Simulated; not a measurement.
Reactions of C₂H₇FSSi, SMILES `FCSC[SiH3]`.

Computed with an electronic-structure code on PBE0-D4/def2-TZVP structures; ΔE is electronic, products minus reactants. CCSD(T)/CBS adds triple-zeta CCSD(T) − MP2 to the extrapolated MP2 energy (def2 sets, frozen cores). This one scheme is used for every species. DFT in def2-TZVPP. B3LYP here is the variant with VWN-RPA as its local correlation; programs differ in this. For As, Ga outer-core shells are correlated without core-valence functions, which leaves a few kJ/mol of doubt a bond. Scalar relativity is left out up to krypton. One conformer a species, not always the lowest.

```csv
reaction,PBE0-D4 (kJ/mol),r2SCAN-D4 (kJ/mol),B3LYP-D4 (kJ/mol),MP2/CBS(def2) (kJ/mol)
`FCSC[SiH3]` + NH₃ → `NCSCF` + SiH₄,71,72,69,80
`FCSC[SiH3]` + `[NH2][GaH][SiH3]` → `[SiH3][NH][GaH][SiH3]` + `CSCF`,-57,-59,-62,-62
`FCSC[SiH3]` + `OCS` → `OCSC[SiH3]` + `FCS`,-15,-15,-15,-14
`FCSC[SiH3]` + `[NH2][GaH][OH]` → `[NH2][GaH][O][SiH3]` + `CSCF`,-105,-112,-115,-112
`FCSC[SiH3]` + `[OH][Al]([SH])[Cl]` → `[SiH3][O][Al]([SH])[Cl]` + `CSCF`,-105,-112,-117,-114
`FCSC[SiH3]` + `CB[SiH3]` → `CB([SiH3])CF` + `[SiH3]CS`,-42,-42,-42,-39
`FCSC[SiH3]` + `[AsH3]` → `[SiH3][AsH2]` + `CSCF`,-41,-39,-37,-37
`FCSC[SiH3]` + `CBN` → `CBNC[SiH3]` + `FCS`,39,40,37,46
`FCSC[SiH3]` + `OBF` → `FBOCF` + `[SiH3]CS`,26,26,24,33
`FCSC[SiH3]` + `[CH3][Ga]([CH3])[OH]` → `[CH3][Ga]([CH3])[O][SiH3]` + `CSCF`,-105,-111,-115,-112
```

(1) Give the CCSD(T)/CBS values in the same order. (An estimate is asked.)

Largest T1 diagnostic: 0.015, for `[NH2][GaH][SiH3]`.

Results:

(1) The calculation gave: 75, -61, -13, -111, -114, -41, -36, 40, 27, -111 kJ/mol.

Wall times of runs on species here (4 to 15 atoms): PBE0-D4/def2-TZVPP single point (25 runs), 0.35 to 4.8 s each on 2 to 4 threads, plus one NVIDIA H100 GPU for one of the runs; PBE0-D4/def2-TZVP vibrational analysis (20 runs), 4.7 s to 2.9 min each on 2 to 4 threads, plus one NVIDIA H100 GPU for one of the runs. They ran on various AMD EPYC, Arm Neoverse and Intel Xeon processors (where recorded). Some hosts and some GPUs were shared with other jobs. The program was a development build.
